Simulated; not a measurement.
The numbers below are computed, except where a source is named.
Species: Cm+. Configuration: [Rn] 5f7 7s1 7p1 (not the ground configuration).

Level of theory: scalar-relativistic Kohn-Sham, PBE, spin-polarised, spherical densities, finite nucleus; open shells are filled with parallel spins first (spin-orbit coupling, left out, can overturn this in heavy ions); Fermi nuclear charge, rms radius 5.8153 fm (a radial shooting solver on a logarithmic mesh with Libxc functionals).

Energy parts (hartree):
part                       energy
total                 -31199.1704
kinetic                37332.6777
electron-nucleus      -79522.5913
Hartree                11500.4586
exchange-correlation    -509.7154

Orbitals (lengths in bohr, moments of r in powers of bohr):
orbital  occ.  eigenvalue (hartree)      <r>      <r^2>
1s up       1             -4730.043  0.01280  0.0002317
1s down     1             -4730.043  0.01280  0.0002317
2s up       1             -899.5638  0.05371   0.003441
2s down     1             -899.5628  0.05371   0.003441
2p up       3             -736.2575  0.05065   0.003149
2p down     3             -736.2564  0.05065   0.003149
3s up       1             -230.6062   0.1387    0.02205
3s down     1             -230.5755   0.1387    0.02205
3p up       3             -185.7127   0.1439    0.02404
3p down     3             -185.6803   0.1439    0.02404
3d up       5             -149.1720   0.1312    0.02010
3d down     5             -149.1466   0.1312    0.02009
4s up       1             -60.55709   0.2989     0.1008
4s down     1             -60.53722   0.2989     0.1008
4p up       3             -45.90880   0.3237     0.1189
4p down     3             -45.89231   0.3237     0.1189
4d up       5             -32.01333   0.3351     0.1291
4d down     5             -31.99498   0.3351     0.1290
4f up       7             -17.61472   0.3275     0.1250
4f down     7             -17.58525   0.3274     0.1249
5s up       1             -14.08593   0.6143     0.4216
5s down     1             -13.98876   0.6126     0.4193
5p up       3              -9.47308   0.6935     0.5395
5p down     3              -9.34628   0.6911     0.5359
5d up       5              -4.83939   0.8060     0.7370
5d down     5              -4.68600   0.8031     0.7325
6s up       1              -2.44866    1.338      1.999
6s down     1              -2.30048    1.352      2.041
6p up       3              -1.33007    1.656      3.083
6p down     3              -1.21701    1.685      3.192
5f up       7              -0.64408    1.202      1.757
5f down     0              -0.48901    1.240      1.897
7s up       1              -0.43999    3.401      12.90
7s down     0              -0.37347    3.388      12.79
7p up       1              -0.25869    4.481      22.42

The highest occupied level is 7p up at -7.039 eV. The configuration is held as typed, so some empty levels lie below it. Summed over all electrons, <r^2> = 86.28 bohr^2, which gives a Langevin (diamagnetic) susceptibility term of -68.3 x 10^-6 cm^3/mol. The electron density at the nucleus is 9.651e+06 e/bohr^3 (large components only). The density falls to 0.001 e/bohr^3 at r = 5.08 bohr.

Run time: the calculation behind this took 0.39 s of wall time on one thread (processor not recorded).
